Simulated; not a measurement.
Results of a calculation; reference values are marked as such.
N III, 5 electrons, occupied as 1s1.75 2s2 2p1 3s0.25 (fractional occupations, a model configuration).

Level of theory: scalar-relativistic Kohn-Sham, PBE, spin-polarised, spherical densities, finite nucleus; open shells are filled with parallel spins first; Fermi nuclear charge, rms radius 2.5582 fm (a radial shooting solver on a logarithmic mesh with Libxc functionals).

Energy parts (hartree):
part                      energy
total                  -49.08603
kinetic                 49.03484
electron-nucleus      -109.36852
Hartree                 16.50001
exchange-correlation    -5.25236

Orbitals (lengths in bohr, moments of r in powers of bohr; <r^-3> diverges for s and p1/2; r(max) is where P^2 peaks):
orbital,occ.,eigenvalue (hartree),<r^4>,<r^-3>,r(max),<r>
1s up,1,-16.35853,0.01251,-,0.1470,0.2264
1s down,0.75,-16.12991,0.01266,-,0.1472,0.2270
2s up,1,-1.99219,3.980,-,0.9238,1.125
2s down,1,-1.89030,4.271,-,0.9346,1.144
2p up,1,-1.57371,4.105,5.528,0.8117,1.068
2p down,0,-1.46870,4.562,5.261,0.8280,1.094
3s up,0.25,-0.55070,226.1,-,2.950,3.280

The highest occupied level is 3s up at -14.985 eV. The configuration is held as typed, so some empty levels lie below it. Summed over all electrons, <r^2> = 7.637 bohr^2, which gives a Langevin (diamagnetic) susceptibility term of -6.05 x 10^-6 cm^3/mol. The spin density at the nucleus is 26.66 e/bohr^3 (1s 26.10, 2s 0.27, 3s 0.29). The density falls to 0.001 e/bohr^3 at r = 3.07 bohr. The electron density at the nucleus is 194.6 e/bohr^3 (large components only). Spin moment in Bohr magnetons: 1.5.

Time and hardware: the run behind this took 0.08 s (wall time) on one thread (processor not recorded).
